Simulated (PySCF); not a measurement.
Species: CH9NPSi2 (doublet state).
Atom-mapped SMILES: `[CH3:1][N:2]([SiH3:3])[SiH2:4][PH:5]` (hydrogens: H6, H7, H8 on C1; H9, H10, H11 on Si3; H12, H13 on Si4; H14 on P5)

Geometry (GFN2-xTB, Å), atoms numbered from 1 in this order:
```xyz
14
CH9NPSi2 angstrom
C     -1.2594   -1.1913    0.3409
N     -0.3151   -0.1008    0.4572
Si    -1.0124    1.4735    0.7120
Si     1.2946   -0.4954   -0.0454
P      2.6631    1.2077    0.3500
H     -2.1265   -1.0083    0.9734
H     -1.6080   -1.3089   -0.6890
H     -0.7970   -2.1282    0.6491
H     -1.7993    1.8733   -0.4638
H     -1.9091    1.3349    1.8644
H      0.0876    2.3933    0.9630
H      1.3204   -0.8594   -1.4763
H      1.6921   -1.6887    0.7218
H      3.7683    0.4976   -0.0994
```

The hyperfine couplings belong to this conformer and change with its torsions.

Theory: UKS B3LYP, pcH-1 on C H N P Si, non-relativistic, mean-field spin-orbit, GIAO in PySCF 2.14.0. Geometry: GFN2-xTB, one conformer, isolated molecule. Couplings are sensitive to structure, and on GFN2-xTB geometries they can be far from those on DFT ones, by a factor of two or more for some ions and for spin on atoms past the first row. The SCF solution wasn't tested for stability.

(1) What are g_iso and the isotropic 31P coupling of P5?

(2) For one electron spin and this one nucleus (I = 1/2, g_N = 2.2632), compare first-order, second-order and exact resonance fields at 9.749 GHz.

(3) Someone takes the midpoint and the distance of the outer exact lines at face value. What g and a result?

(4) Give the zero-field levels of this pair of spins.

Results:

(1) g_iso = 2.01145 and a = +110.84 MHz, or +3.937 mT (Mulliken spin population +1.01).

(2) B0 = hν/(g μB) = 346.290 mT and a/B0 = 0.0114. B(1) = B0 − a·mI, B(2) = B(1) − a²[I(I+1) − mI²]/(2B0); the exact values solve the Breit–Rabi equation, nuclear Zeeman term included.

```
  mI  first order (mT)  second order (mT)  exact (mT)  exact − first order
−1/2           348.258            348.247     348.247               -0.011
+1/2           344.321            344.310     344.310               -0.011
```

(3) Their midpoint, 346.278 mT, gives an apparent g of 2.01151 (true 2.01145), and their distance over 2I an apparent |a| of 3.937 mT (true 3.937).

(4) F = I ± 1/2 = 1 and 0, at a·I/2 = +27.7 MHz and −a(I+1)/2 = -83.1 MHz, that is |a|(I + 1/2) = 110.8 MHz apart; F = 0 lies lower.

Other couplings of abundant isotopes, left aside here: 2 × 1H 47 MHz, 1 × 1H 35 MHz.

Nuclei that the bonding pattern makes equivalent are averaged, as if the motion that swaps them (rotation, inversion, ring flip) were fast.

Hardware: an Arm Neoverse V2 with one thread, shared host with 96 logical CPUs at a one-minute load of 47. Cost: 61 s of wall time (grids of density and orbitals included), 0.92 GiB resident at most.
